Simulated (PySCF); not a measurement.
Geometries of 4 isomers of C6H9F, from PBE0-D3(BJ)/def2-SVP geometry optimisation, gas phase in PySCF. One conformer each, no zero-point energy, no frequencies.

Problem. Which is lowest in electronic energy at this level?
A.
```xyz
16
angstrom
C     -2.277    1.729    0.647
C     -1.449    0.473    0.660
C     -2.152   -0.787    1.086
C     -0.180    0.476    0.314
C      1.096    0.484    0.010
C      2.241    0.702    0.935
F      1.499    0.283   -1.263
H     -2.694    1.925    1.649
H     -1.692    2.603    0.333
H     -3.134    1.616   -0.038
H     -3.010   -0.990    0.423
H     -1.482   -1.656    1.066
H     -2.557   -0.676    2.105
H      2.921   -0.166    0.911
H      2.823    1.584    0.622
H      1.892    0.852    1.964
```
B.
```xyz
16
angstrom
C     -1.730    0.671    0.696
C     -1.230   -0.727    0.372
C     -0.188   -0.768   -0.739
F      0.025   -2.081   -1.100
C      1.098   -0.149   -0.368
C      2.382   -0.229   -0.197
C      1.781    1.123    0.042
H     -2.521    0.633    1.459
H     -0.926    1.315    1.080
H     -2.153    1.163   -0.195
H     -2.063   -1.367    0.040
H     -0.798   -1.207    1.265
H     -0.584   -0.236   -1.626
H      3.294   -0.818   -0.215
H      1.924    1.929   -0.697
H      1.664    1.500    1.071
```
C.
```xyz
16
angstrom
F     -2.382    0.163    1.080
C     -1.744    0.156   -0.120
C     -1.007    1.385   -0.528
C     -0.259    0.151   -0.102
C      0.589   -0.007    1.156
C      1.600   -0.837    0.328
C      0.692   -0.718   -0.920
H     -2.284   -0.436   -0.868
H     -1.022    2.221    0.178
H     -1.008    1.666   -1.586
H      0.077   -0.563    1.955
H      0.981    0.929    1.580
H      2.580   -0.353    0.210
H      1.768   -1.862    0.687
H      1.149   -0.217   -1.786
H      0.253   -1.669   -1.261
```
D.
```xyz
16
angstrom
C     -2.530   -0.653   -0.447
C     -1.462   -0.648    0.362
C     -0.145   -0.084    0.055
C      0.817   -0.100    1.003
C      2.214    0.409    0.934
C      0.078    0.450   -1.329
F     -0.778    1.494   -1.613
H     -2.514   -0.181   -1.432
H     -3.469   -1.113   -0.129
H     -1.552   -1.102    1.356
H      0.540   -0.555    1.963
H      2.936   -0.412    1.088
H      2.397    1.133    1.745
H      2.461    0.899   -0.016
H     -0.111   -0.349   -2.068
H      1.109    0.807   -1.465
```

Solution. D. That is `C=C/C(=C/C)CF`, 4.8 kcal/mol below the next.

```json
{"SMILES": "C=C/C(=C/C)CF", "atoms numbered as above": "[CH2:1]=[CH:2]/[C:3](=[CH:4]/[CH3:5])[CH2:6][F:7]", "E (Eh)": "-333.23537", "relative (kcal/mol)": "0.0", "relative (kJ/mol)": "0.0", "dipole (D)": "2.16"}
{"SMILES": "F[C@H]1CC12CCC2", "atoms numbered as above": "[F:1][C@H:2]1[CH2:3][C:4]12[CH2:5][CH2:6][CH2:7]2", "E (Eh)": "-333.22778", "relative (kcal/mol)": "4.8", "relative (kJ/mol)": "19.9", "dipole (D)": "1.59"}
{"SMILES": "CC(C)=C=C(C)F", "atoms numbered as above": "[CH3:1][C:2]([CH3:3])=[C:4]=[C:5]([CH3:6])[F:7]", "E (Eh)": "-333.22526", "relative (kcal/mol)": "6.3", "relative (kJ/mol)": "26.5", "dipole (D)": "2.01"}
{"SMILES": "CC[C@H](F)C1=CC1", "atoms numbered as above": "[CH3:1][CH2:2][C@H:3]([F:4])[C:5]1=[CH:6][CH2:7]1", "E (Eh)": "-333.19244", "relative (kcal/mol)": "26.9", "relative (kJ/mol)": "112.7", "dipole (D)": "1.33"}
```

As drawn, the highest has a three-membered ring, which the lowest lacks.

Cost: 4 timed runs behind this (PBE0-D3(BJ)/def2-SVP geometry optimisation; inputs of 16 atoms) took 30 to 97 s of wall time each, on one thread of Arm Neoverse V1 or Arm Neoverse V2 (where recorded). Some hosts were shared with other jobs.
